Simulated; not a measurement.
CH₆ClNSi₃, SMILES Cl[Si@H]1C=N[SiH2][SiH2]1.

The structure is a stationary point at PBE0-D3(BJ)/def2-SVP. The structure was generated by enumeration; whether it is a known compound was not checked.

Two levels are set side by side: PBE/def2-SVPD and CAM-B3LYP/def2-SVPD. Energy differences of separate SCF runs at the same geometry; the states with an electron removed or added have multiplicity 2 and 2. Differences are taken from unrounded values.

```csv
quantity,CAM-B3LYP,PBE,PBE minus CAM-B3LYP
vertical ionisation energy (eV),8.61,8.25,-0.36
vertical singlet–triplet gap (eV),2.69,2.51,-0.18
```
